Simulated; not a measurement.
Removal energies from the berkelium ion Bk9+, [Rn] 5f2, by Delta-SCF beside the eigenvalue of the level emptied. All-electron calculation, scalar-relativistic Kohn-Sham, r2SCAN, spin-polarised, spherical densities, finite nucleus; meta-GGA in the generalised Kohn-Sham scheme; Fermi nuclear charge, rms radius of each element as measured or else 0.836 A^(1/3) + 0.57 fm. Program: a radial shooting solver on a logarithmic mesh with Libxc functionals. Open shells are filled with parallel spins first.

[
 {"removed from": "6p", "final configuration": "[Hg] 5f2 6p5", "Delta-SCF (eV)": "152.50", "-eigenvalue (eV)": "145.11"},
 {"removed from": "5f", "final configuration": "[Rn] 5f1", "Delta-SCF (eV)": "154.11", "-eigenvalue (eV)": "143.59"},
 {"removed from": "6s", "final configuration": "[Xe] 4f14 5d10 5f2 6s1 6p6", "Delta-SCF (eV)": "193.79", "-eigenvalue (eV)": "185.55"},
 {"removed from": "5d", "final configuration": "[Xe] 4f14 5d9 5f2 6s2 6p6", "Delta-SCF (eV)": "283.47", "-eigenvalue (eV)": "271.60"}
]

Cost: 5 timed runs behind this took 0.27 to 0.31 s of wall time each (median 0.28 s), on one thread (processor not recorded).
